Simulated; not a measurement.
Values are calculated unless marked as measured or tabulated.
All-electron atom: Cl V in [Ne] 3s1 3p2 (not the ground configuration). Level of theory: non-relativistic Kohn-Sham, TPSS, spin-polarised, spherical densities, point nucleus; open shells are filled with parallel spins first; meta-GGA in the generalised Kohn-Sham scheme (a radial shooting solver on a logarithmic mesh with Libxc functionals).

X-ray form factor f0, the Fourier transform of the density (f0(0) = 13):

sin(theta)/lambda (1/angstrom)  f0 (electrons)
0.05                                    12.846
0.1                                     12.413
0.15                                    11.774
0.2                                     11.026
0.25                                    10.258
0.3                                      9.532
0.4                                      8.312
0.5                                      7.374
0.6                                      6.590
0.8                                      5.185
1                                        3.967
1.25                                     2.845
1.5                                      2.146
2                                        1.499

The calculation behind this took 0.09 s of wall time on one thread (processor not recorded).
